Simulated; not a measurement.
`C[O][Sn][NH2]` + CH₃OH → `C[O][Sn][O]C` + NH₃  (ligand exchange at the Sn–N bond)

Gas-phase electronic energies from the program, PBE0-D4/def2-TZVP geometries. CCSD(T)/CBS adds triple-zeta CCSD(T) − MP2 to the extrapolated MP2 energy (def2 sets, frozen cores). This one scheme is used for every species. Functionals use def2-TZVPP. HSE06 is defined as in plane-wave codes. def2 core potentials past Kr. For Sn outer-core shells are correlated without core-valence functions, which leaves a few kJ/mol of doubt a bond. One conformer a species, not always the lowest.

| level | ΔE (eV) |
| --- | --- |
| ωB97X-V | -0.27 |
| B2PLYP | -0.28 |
| HSE06 | -0.22 |
| BHLYP | -0.25 |

Task: What does CCSD(T)/CBS give? (Estimate.)

Result: The calculation gave: -0.27 eV. The listed levels differ from it by 0.00, -0.01, 0.05, 0.02 eV.

Task: What do rigid-rotor, harmonic-oscillator terms from PBE0-D4/def2-TZVP frequencies (298.15 K, 1 bar) make of the CCSD(T)/CBS value? (An estimate is asked.)

Result: Computed: ΔZPE = -0.02 eV, ΔH = -0.26 eV, ΔS = -7 J/(mol·K), ΔG = -0.24 eV.

Largest T1 diagnostic among the species: 0.017.

From r2SCAN to r2SCAN0 (25 % exact exchange), in def2-TZVPP and without D4, ΔE moves by +0.04 eV. The D4 term adds −0.03 eV with B3LYP and −0.02 eV with PBE0; it sums over pairs of atoms, weighted by their polarisabilities, and B3LYP, whose exchange is more repulsive, gets the larger term.

B3LYP here is the variant with VWN-RPA as its local correlation; programs differ in this.

CCSD(T)/CBS has its own doubt, a few kJ/mol and more with outer-core shells, so smaller differences from it don't rank the levels.

Wall times of runs on species here (4 to 11 atoms): PBE0-D4/def2-TZVPP single point (4 runs), 0.46 to 3.9 s each; wB97X-V/def2-TZVPP single point (4 runs), 1.9 to 9.5 s each; PBE0-D4/def2-TZVP relaxation (4 runs), 2.4 to 44 s each; CCSD(T)/def2-TZVPP single point (4 runs), 1.6 s to 4.3 min each; PBE0-D4/def2-TZVP vibrational analysis (4 runs), 7.5 s to 2.9 min each. They ran on 2 to 4 threads of AMD EPYC 7R13 or Arm Neoverse V2 (where recorded). Some hosts were shared, so the times are rough. The program was a development build.
